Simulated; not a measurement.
Reactions of C$_{3}$H$_{8}$F$_{2}$Si, SMILES `CC(C)[SiH](F)F`.

Computed with an electronic-structure code on PBE0-D4/def2-TZVP structures; ΔE is electronic, products minus reactants. CBS: MP2 limit from def2 TZ/QZ plus the TZ coupled-cluster correction, frozen cores. This one scheme is used for every species. def2 core potentials past Kr. For Ga, Sn outer-core shells are correlated without core-valence functions, which leaves a few kJ/mol of doubt a bond. Scalar relativity is left out up to krypton. One conformer a species, not always the lowest.

(1) Order these by ΔE at CCSD(T)/CBS, lowest first. (An estimate is asked.)
A. `CC(C)[SiH](F)F` + CH₄ → `C[SiH](F)F` + `CCC`
B. `CC(C)[SiH](F)F` + `[NH2][Sn]([Cl])([Cl])[Cl]` → `CC(C)[NH][Sn]([Cl])([Cl])[Cl]` + `F[SiH2]F`
C. `CC(C)[SiH](F)F` + HCl → `F[SiH](F)Cl` + `CCC`
D. `CC(C)[SiH](F)F` + `[OH][GaH][Cl]` → `CC(C)[O][GaH][Cl]` + `F[SiH2]F`
E. `CC(C)[SiH](F)F` + H₂S → `F[SiH](F)S` + `CCC`
F. `CC(C)[SiH](F)F` + `N[SiH2]F` → `F[SiH2]N[SiH](F)F` + `CCC`
G. `CC(C)[SiH](F)F` + `C=C[SiH2]S` → `C=C[SiH2]S[SiH](F)F` + `CCC`

Largest T1 diagnostic: 0.013, for `[OH][GaH][Cl]`.

## Answers

(1) C (-1.07 eV), F (-0.84 eV), G (-0.75 eV), E (-0.63 eV), A (-0.08 eV), B (+0.54 eV), D (+0.75 eV).

Wall times of runs on species here: PBE0-D4/def2-TZVP vibrational analysis (15 runs), 1.5 s to 8.9 min each. They ran on 2 to 4 threads of various AMD EPYC and Arm Neoverse processors (where recorded), plus one NVIDIA H100 GPU for 2 of the runs. Some shared hosts and GPUs; development build.
